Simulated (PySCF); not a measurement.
NMR data sheet: C$_{5}$H$_{8}$P$_{2}$Si

* Formula: C5H8P2Si
* SMILES: Cc1pccpc1[SiH3]
* Point group of the computed structure: C1
* Carbon signals: 5
* Proton signals: 4

Structure with atom numbers: `[CH3:1][c:2]1[p:3][cH:4][cH:5][p:6][c:7]1[SiH3:8]`; H(Xn) means a hydrogen on atom n.

Theoretical values (PySCF 2.14.0 with density-fitted response routines): structure optimised with GFN2-xTB, PBE0/pcSseg-1 with gauge-including orbitals. Single conformer, fast rotation and ring inversion assumed for equivalent nuclei, non-relativistic, gas phase.

Referencing at the same level of theory: ¹H, ¹³C, ²⁹Si vs TMS; H3PO4 for ³¹P.

```tsv
carbon	δC, type	δH (multiplicity)	HMBC from (2–3 bonds)	span of the C tensor (ppm)
C1	31.7, CH3	3.19 (m)	–	45
C2	188.9, C	–	H(C4), H(Si8), H(C1)	363
C4	170.4, CH	9.77 (m)	H(C5)	331
C5	163.5, CH	9.54 (m)	H(C4)	334
C7	172.4, C	–	H(C5), H(Si8), H(C1)	326
```

Other nuclei:
```csv
atoms,nucleus,environment,δ (ppm),σ (ppm)
H(Si8),¹H,hydrogen on a silicon bonded to C,4.86,26.85
P6,³¹P,"phosphorus bonded to 2 C, in a 6-membered ring",291.6,26.8
P3,³¹P,"phosphorus bonded to 2 C, in a 6-membered ring",247.7,70.7
Si8,²⁹Si,"silicon bonded to C, 3 H",-72.1,421.3
```

- δC 188.9, 172.4: substituted aromatic carbon.
- δC 170.4, 163.5: aromatic CH.
- δC 31.7: methyl carbon on an aromatic ring; aliphatic region, no heteroatom directly attached.
- δH 9.77, 9.54: hydrogen on an aromatic CH; ring-current deshielding.
- δH 3.19: hydrogen on a methyl carbon on an aromatic ring; benzylic-type position, deshielded by the ring.

Splittings by ³¹P in the carbon and heteronuclear signals aren't shown, as no couplings were computed. Shifts are as computed. Against solution values, carbons near 30 ppm lie about +3 ppm off and those near 130 ppm about +5 ppm. Of 1211 compounds with measured shifts, 218 miss one by over three times the rms of a fit or turn the order of signals round; such compounds aren't used in these exercises. Experimental scales use liquid or dissolved standards, which lie at an offset from isolated H3PO4. No couplings were computed; multiplicities are counted from neighbouring protons, with m where these are inequivalent, close in shift, in a saturated or five-membered ring or joined by F or P, and br s for small geminal =CH2 splittings.

The PBE0/pcSseg-1 NMR shielding run behind this (16 atoms in its input) needed 32 s of wall time on one thread (processor not recorded).
